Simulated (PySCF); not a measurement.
Isomers of C6H7N, one conformer each; single-point electronic energies without zero-point terms and without any empirical dispersion term.

All values: wB97X-D/pcSseg-2 (PySCF, non-relativistic), each on one gas-phase PBE0-D3(BJ)/def2-TZVP geometry that isn't relaxed in the solvent. The solvent is an IEF-PCM continuum (Bondi radii, 1.10 Å for H, scaled by 1.2). Specific hydrogen bonds and non-electrostatic terms are outside this model.

```
       isomer  relative energy, gas (kcal/mol)  dipole (D)
  `Cc1ccccn1`                              0.0        1.97
  `Cc1ccncc1`                              1.0        2.82
  `c1ncccc1C`                              1.7        2.55
`C(CCC#C)C#N`                             50.7        3.94
```

**Question.** How do the relative energies look in chloroform (ε = 4.711)?

**Answer.** 
```
       isomer  relative energy, solvent (kcal/mol)  E(solvent) − E(gas) (kcal/mol)  dipole in solvent (D)
  `Cc1ccccn1`                                  0.0                            -3.2                   2.60
  `Cc1ccncc1`                                  0.6                            -3.6                   3.60
  `c1ncccc1C`                                  1.4                            -3.5                   3.27
`C(CCC#C)C#N`                                 47.7                            -6.3                   4.76
```

The order is unchanged. Conformers: `[CH:1]#[C:2][CH2:3][CH2:4][CH2:5][C:6]#[N:7]` with C2–C3–C4–C5 62°, C3–C4–C5–C6 63°. `C(CCC#C)C#N` gains most from the continuum, and it has the largest gas-phase dipole. The gains span 3.1 kcal/mol, the gas-phase energies 50.7 kcal/mol.

Run times: 8 timed runs behind this (wB97X-D/pcSseg-2 NMR shielding; inputs of 14 atoms) needed 50 s to 1.7 min of wall time each (median 76 s), on one thread of various Arm Neoverse and Intel Xeon processors. The hosts were shared with other jobs, which can slow a run.
